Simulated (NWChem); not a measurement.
```
                SMILES  formula       geometry optimised at
-  -------------------  -------  --------------------------
A  [NH2][Sc]([NH2])[F]  ScN2H4F               PBE0/def2-SVP
B            Cl[SiH2]N  SiNH4Cl  B3LYP/6-31G* (spherical d)
C             C#CB(O)F  C2H2BFO         PBE-D3(BJ)/def2-SVP
D           [MgH][SeH]   MgH2Se         PBE-D3(BJ)/def2-SVP
```

### Question
Rank by lowest singlet excitation energy, lowest first, as NWChem gives it at B3LYP/def2-SVP, full TDDFT. Flexible species stand in one conformer each, which need not be the lowest.

### Answer
A (3.83 eV), D (4.34 eV), C (5.40 eV), B (7.07 eV)
